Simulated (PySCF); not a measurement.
Species: 1,2,3-tricyanobenzene, C9H3N3.
Structure used (GFN2-xTB), in Å, numbered top down from 1:
```
atom  x, y, z in Å
N1    -0.0999    3.6874   -0.4129
C2    -0.2024    2.5557   -0.2743
C3    -0.3604    1.1581   -0.1013
C4    -1.6337    0.6175    0.0699
C5    -1.7911   -0.7479    0.2388
C6    -0.6899   -1.5875    0.2382
C7     0.5897   -1.0616    0.0682
C8     1.7154   -1.9223    0.0684
N9     2.6099   -2.6366    0.0732
C10    0.7648    0.3199   -0.1032
C11    2.0612    0.8622   -0.2769
N12    3.1091    1.3009   -0.4185
H13   -2.4896    1.2753    0.0677
H14   -2.7792   -1.1606    0.3723
H15   -0.8082   -2.6526    0.3685
```

NICS = −σ at a ghost point: NICS(0) at the centroid of the ring atoms, NICS(1) 1 Å to either side along the normal of their mean plane, zz for the tensor component along that normal. Level: GIAO PBE0/pcSseg-1 (PySCF, non-relativistic, gas phase) on the GFN2-xTB geometry, one conformer.

Ring bond lengths (Å), with Mayer bond orders in brackets: C3–C4 1.394 (1.40), C4–C5 1.385 (1.43), C5–C6 1.385 (1.43), C6–C7 1.394 (1.40), C7–C10 1.403 (1.28), C10–C3 1.403 (1.28).

Problem. What do the NICS probes read (ppm)?

Solution. 
```tsv
ring	type	NICS(0)	NICS(1), two faces	NICS(1)zz, two faces	rms pucker (Å)	centre to ring atoms, mean (Å)
C3–C4–C5–C6–C7–C10	6-membered carbocycle; formal bonds all aromatic	-9.3	-11.1 / -11.1	-25.6 / -25.6	0.00	1.39
```

Problem. What can be read from them?

Solution. 
- C3–C4–C5–C6–C7–C10: mean NICS(1)zz -25.6 ppm, shielded. The ring is flat and has no four-coordinate atom; by the NICS criterion it is aromatic.

Problem. And the bond-length index? HOMA takes Krygowski's 1993 parameters.

Solution. 
- C3–C4–C5–C6–C7–C10: HOMA 0.98 = 1 − EN − GEO, with mean bond length 1.394 Å, EN = α(Ropt − mean)² = 0.009 and GEO = α × variance = 0.014. The geometric and the magnetic index point the same way.

Problem. What is the mean of the two in-plane components of NICS at the first NICS(1) probe listed for ring C3–C4–C5–C6–C7–C10, 1 Å off the ring?

Solution. The isotropic value is a third of the trace: (3 × -11.1 − (-25.6))/2 = -3.8 ppm.

Problem. What are the shieldings of the ring atoms and their hydrogens in the same run (means over atoms taken as equivalent)?

Solution. 
```json
{"atoms": "C3 (×2)", "environment": "substituted aromatic carbon", "σ isotropic (ppm)": "62.9", "principal values of the symmetric part, first atom (ppm)": "-40.0, 60.8, 167.8"}
{"atoms": "C4 (×2)", "environment": "aromatic CH carbon", "σ isotropic (ppm)": "43.8", "principal values of the symmetric part, first atom (ppm)": "-63.2, 19.3, 175.2"}
{"atoms": "C5", "environment": "aromatic CH carbon", "σ isotropic (ppm)": "49.3", "principal values of the symmetric part, first atom (ppm)": "-59.5, 25.6, 181.6"}
{"atoms": "C10", "environment": "substituted aromatic carbon", "σ isotropic (ppm)": "60.2", "principal values of the symmetric part, first atom (ppm)": "-40.2, 56.6, 164.3"}
{"atoms": "H13 (×2)", "environment": "aromatic hydrogen", "σ isotropic (ppm)": "23.56", "principal values of the symmetric part, first atom (ppm)": "20.1, 23.0, 27.6"}
{"atoms": "H14", "environment": "aromatic hydrogen", "σ isotropic (ppm)": "23.76", "principal values of the symmetric part, first atom (ppm)": "20.5, 24.3, 26.5"}
```

The run took 44 s on an Arm Neoverse V1 with one thread, no GPU, on a shared host. This is the whole shielding run at PBE0/pcSseg-1, SCF included.
